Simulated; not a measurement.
`CCN(C)BCl` + `[AlH2][SiH]1C[SiH2]1` → `ClB[SiH]1C[SiH2]1` + `CC[N](C)[AlH2]`  (redistribution)

Isolated molecules relaxed with PBE0-D4/def2-TZVP; ΔE leaves out vibrations. CCSD(T)/CBS is the MP2 limit (def2-TZVPP, def2-QZVPP) plus CCSD(T) − MP2 in def2-TZVPP, frozen cores. Functionals use def2-TZVPP. Each species was taken in one conformer, which may not be the lowest.

```
             level  ΔE (kJ/mol)
              PBE0        114.1
CCSD(T)/def2-TZVPP        108.0
```

Question: What does CCSD(T)/CBS give? (An estimate is asked.)

Answer: The calculation gave: +107.1 kJ/mol. The listed levels differ from it by 7.0, 0.9 kJ/mol.

Largest T1 diagnostic among the species: 0.015.

In def2-TZVPP, CCSD(T) changes the Hartree–Fock value by +20.0 kJ/mol (the triples alone add +3.8 kJ/mol) and MP2 changes it by +18.6 kJ/mol.

CCSD(T)/CBS has its own doubt, a few kJ/mol and more with outer-core shells, so smaller differences from it don't rank the levels.

Wall-clock times of runs on species here: CCSD(T)/def2-TZVPP single point (4 runs), 23 s to 8.3 min each. They ran on 2 to 4 threads of various AMD EPYC, Arm Neoverse and Intel Xeon processors (where recorded), plus one NVIDIA H100 GPU for one of the runs. Some shared hosts and GPUs; development build.
